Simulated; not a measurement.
Species: the lead ion Pb5+. Configuration: [Xe] 4f14 5d9.

All-electron calculation, non-relativistic Kohn-Sham, LDA (Slater exchange, Perdew-Wang correlation), spin-unpolarised, spherical densities, point nucleus; relativity is left out, which matters for an element this heavy. Program: a radial shooting solver on a logarithmic mesh with Libxc functionals.

Energy parts (Ry):
total: -39026.2173
kinetic: 39013.8955
electron-nucleus: -92563.0014
Hartree: 15227.1597
exchange-correlation: -704.2711

Orbitals (lengths in bohr, moments of r in powers of bohr):
| orbital | occ. | eigenvalue (Ry) | <r^4> |
|---|---|---|---|
| 1s | 2 | -5806.487 | 5.228e-07 |
| 2s | 2 | -982.0030 | 0.00008354 |
| 2p | 6 | -946.0742 | 0.00005214 |
| 3s | 2 | -237.3549 | 0.002804 |
| 3p | 6 | -220.2029 | 0.002465 |
| 3d | 10 | -188.0842 | 0.001622 |
| 4s | 2 | -55.79232 | 0.06042 |
| 4p | 6 | -48.26649 | 0.06431 |
| 4d | 10 | -34.34469 | 0.07354 |
| 4f | 14 | -15.46692 | 0.1055 |
| 5s | 2 | -12.60916 | 1.413 |
| 5p | 6 | -10.05494 | 1.906 |
| 5d | 9 | -5.86645 | 4.434 |

The highest occupied level is 5d at -79.817 eV. Virial ratio -V/T = 2.00032. The density falls to 0.001 e/bohr^3 at r = 2.85 bohr. For comparison, the ionisation energy in NIST's Atomic Spectra Database is 83 eV (theoretical). In exact Kohn-Sham theory the highest level is minus the ionisation energy, but local and semilocal functionals leave it too shallow, through self-interaction and a potential that decays too fast; potentials with the right tail come closer. Summed over all electrons, <r^2> = 31.76 bohr^2, which gives a Langevin (diamagnetic) susceptibility term of -25.2 x 10^-6 cm^3/mol.

Beside tabulated values, note that spin-unpolarised runs miss the spin-polarisation part of the exchange energy of open shells.

Timing: the run behind this needed 0.11 s of wall time on one thread (processor not recorded).
